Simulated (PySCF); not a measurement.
Isomers of C8H9F3, from PySCF, PBE0-D3(BJ)/def2-SVP geometry optimisation, gas phase. One conformer each, no zero-point energy, no frequencies.

Task: Which is lowest in electronic energy at this level?
A. `[F:1][C:2]([F:3])=[C:4]([F:5])[C@@H:6]1[CH2:7][C@H:8]2[CH2:9][CH2:10][C@@H:11]12` with C2–C4–C6–C7 -130°: A = 2367, B = 624.0, C = 564.4 MHz, dipole 1.89 D
B. `[CH2:1]=[CH:2][CH:3]([CH:4]=[CH2:5])/[CH:6]=[CH:7]/[C:8]([F:9])([F:10])[F:11]` with C1–C2–C3–C4 -119°, C2–C3–C4–C5 122°, C2–C3–C6–C7 129°: A = 1760, B = 528.7, C = 450.9 MHz, dipole 2.74 D
C. `[CH2:1]=[CH:2][C@@H:3]1[CH2:4][C:5](=[CH2:6])[C@H:7]1[C:8]([F:9])([F:10])[F:11]` with C1–C2–C3–C4 -127°, C2–C3–C4–C5 -136°, C3–C4–C5–C6 -159°, C4–C5–C7–C8 -135°, C2–C3–C7–C5 136°: A = 1403, B = 973.2, C = 661.1 MHz, dipole 2.24 D
D. `[CH2:1]=[CH:2][C@@H:3]1[CH2:4][C:5](=[CH2:6])[C@@H:7]1[C:8]([F:9])([F:10])[F:11]` with C1–C2–C3–C4 -126°, C2–C3–C4–C5 -138°, C3–C4–C5–C6 -161°, C4–C5–C7–C8 105°, C2–C3–C7–C5 136°: A = 1400, B = 1059, C = 707.9 MHz, dipole 2.11 D
E. `FC(F)(F)C1=C[C@@H]2CC[C@H]1C2`: A = 2216, B = 810.4, C = 783.1 MHz, dipole 2.77 D
F. `[CH2:1]=[C:2](/[CH:3]=[CH:4]/[CH3:5])[C:6](=[CH2:7])[C:8]([F:9])([F:10])[F:11]` with C1–C2–C3–C4 -174°, C1–C2–C6–C7 -113°: A = 1706, B = 703.0, C = 635.6 MHz, dipole 2.41 D

Result: E. That is `FC(F)(F)C1=C[C@@H]2CC[C@H]1C2`, 31.2 kcal/mol below the next.

```csv
SMILES,mapped SMILES,E (Eh),relative (kcal/mol),relative (kJ/mol),dipole (D)
FC(F)(F)C1=C[C@@H]2CC[C@H]1C2,[F:1][C:2]([F:3])([F:4])[C:5]1=[CH:6][C@@H:7]2[CH2:8][CH2:9][C@H:10]1[CH2:11]2,-608.71109,0.0,0.0,2.77
C=C(/C=C/C)C(=C)C(F)(F)F,[CH2:1]=[C:2](/[CH:3]=[CH:4]/[CH3:5])[C:6](=[CH2:7])[C:8]([F:9])([F:10])[F:11],-608.66135,31.2,130.6,2.41
C=C[C@@H]1CC(=C)[C@H]1C(F)(F)F,[CH2:1]=[CH:2][C@@H:3]1[CH2:4][C:5](=[CH2:6])[C@H:7]1[C:8]([F:9])([F:10])[F:11],-608.65944,32.4,135.6,2.24
C=C[C@@H]1CC(=C)[C@@H]1C(F)(F)F,[CH2:1]=[CH:2][C@@H:3]1[CH2:4][C:5](=[CH2:6])[C@@H:7]1[C:8]([F:9])([F:10])[F:11],-608.65736,33.7,141.1,2.11
C=CC(C=C)/C=C/C(F)(F)F,[CH2:1]=[CH:2][CH:3]([CH:4]=[CH2:5])/[CH:6]=[CH:7]/[C:8]([F:9])([F:10])[F:11],-608.64575,41.0,171.5,2.74
FC(F)=C(F)[C@@H]1C[C@H]2CC[C@H]21,[F:1][C:2]([F:3])=[C:4]([F:5])[C@@H:6]1[CH2:7][C@H:8]2[CH2:9][CH2:10][C@@H:11]12,-608.62204,55.9,233.8,1.89
```

As drawn, the highest has a four-membered ring, which the lowest lacks.

Timing: 6 timed runs behind this (PBE0-D3(BJ)/def2-SVP geometry optimisation; inputs of 20 atoms) needed 58 s to 15 min of wall time each (median 6.8 min), on 1 to 2 threads of AMD EPYC 9R45 or Intel Xeon (where recorded). Some hosts were shared with other jobs.
